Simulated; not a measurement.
Results of a calculation; reference values are marked as such.
All-electron atom: Pr+ in [Xe] 4f3 6s1.

Code: a radial shooting solver on a logarithmic mesh with Libxc functionals. Model: Dirac Kohn-Sham, HCTH/407, spin-unpolarised, spherical densities, finite nucleus; open shells fill j = l - 1/2 first; Fermi nuclear charge, rms radius 4.8919 fm.

Energy parts (eV):
| part | energy |
|---|---|
| total | -251638.14 |
| kinetic | 270598.51 |
| electron-nucleus | -613627.39 |
| Hartree | 97441.94 |
| exchange-correlation | -6051.19 |

Orbitals (lengths in bohr, moments of r in powers of bohr; r(max) is where P^2 peaks):
orbital,occ.,eigenvalue (eV),<r^4>,r(max)
1s1/2,2,-41769.25,1.648e-06,0.01542
2s1/2,2,-6729.723,0.0002691,0.08743
2p1/2,2,-6363.896,0.0001686,0.06650
2p3/2,4,-5881.679,0.0002119,0.07185
3s1/2,2,-1457.813,0.01085,0.2493
3p1/2,2,-1301.786,0.01004,0.2360
3p3/2,4,-1206.077,0.01193,0.2475
3d3/2,4,-933.3298,0.009010,0.1983
3d5/2,6,-912.6455,0.009508,0.2016
4s1/2,2,-294.8027,0.2778,0.5791
4p1/2,2,-236.2683,0.3244,0.5873
4p3/2,4,-215.6404,0.3844,0.6120
4d3/2,4,-119.3344,0.5920,0.6301
4d5/2,6,-115.7036,0.6257,0.6382
5s1/2,2,-45.1132,9.586,1.353
5p1/2,2,-29.5121,16.40,1.483
5p3/2,4,-26.6937,20.10,1.554
6s1/2,1,-8.0348,569.4,3.621
4f5/2,3,-7.7615,11.12,0.6858
5d3/2,0,-7.4792,182.6,2.147
4f7/2,0,-7.4072,12.28,0.6909
5d5/2,0,-7.2744,199.1,2.186
6p1/2,0,-5.4850,1276,4.503
6p3/2,0,-5.2419,1454,4.746

The highest occupied level is 4f5/2 at -7.761 eV. The density falls to 0.001 e/bohr^3 at r = 4.60 bohr. The electron density at the nucleus is 4.163e+05 e/bohr^3.

The run behind this took 0.15 s (wall time) on one thread (processor not recorded).
